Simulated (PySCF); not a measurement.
## Spin states and ions at one geometry of [Ra(NH3)2]2+

PySCF 2.14.0, RKS PBE0, Ra CRENBL with ECP78, N def2-SVP, H def2-SVP; non-relativistic Hamiltonian with scalar-relativistic core potentials where named; density fitting; no spin-orbit coupling; singlets restricted, open shells unrestricted. The geometry is relaxed for charge +2, singlet, vacuum:

```xyz
9

Ra    0.0000   -1.4950   -0.0002
N    -0.0026    0.2226    2.2965
H     0.8020    0.8555    2.3784
H    -0.8073    0.8555    2.3766
H    -0.0036   -0.2711    3.1979
N     0.0026    0.2221   -2.2963
H     0.8076    0.1044   -2.9237
H    -0.8011    0.1044   -2.9255
H     0.0024    1.2311   -2.1038
```

Energies count from the relaxed state; an electron taken off or put on is at rest in vacuum. Charges and spins are Mulliken's.

| state | energy (eV) | spin squared | charge on Ra1 (e) | spin on Ra1 (e) | dipole about the centre of mass (D) |
| --- | --- | --- | --- | --- | --- |
| charge +2, singlet, vacuum | 0.00 | 0.00 | 1.65 | 0.00 | 3.01 |
| charge +2, triplet, vacuum | 7.29 | 2.01 | 0.89 | 0.99 | 7.28 |
| charge +3, doublet, vacuum | 19.85 | 0.76 | 1.82 | 0.02 | 8.67 |

Q: What does the state charge +1, doublet, vacuum give?

A: energy (eV) -8.15, spin squared 0.75, charge on Ra1 (e) 0.73, spin on Ra1 (e) 0.98, dipole about the centre of mass (D) 3.90.

With an electron taken off (doublet) the charges change, summed by element, by Ra +0.17 e, N +0.39 e, H +0.44 e. The vertical ionisation energy is 19.85 eV, against −ε(HOMO) = 17.68 eV of the relaxed state. The level lies 2.2 eV too high, as is usual for semilocal functionals and global hybrids, which keep a self-interaction error.

With an electron put on (doublet) the charges change, summed by element, by Ra -0.92 e, N +0.09 e, H -0.17 e. The vertical electron affinity is 8.15 eV, against −ε(LUMO) = 9.48 eV of the relaxed state.

Open shells may have lower solutions than those found.

No frequency check is given that shows the relaxed geometry to be a minimum, and it was reached by following one of several unstable modes of a saddle point.

Run time: the PySCF run behind this (9 atoms in its input) took 2 min (wall time) on 2 threads of Arm Neoverse V1. The host was shared with other jobs, which can slow a run.
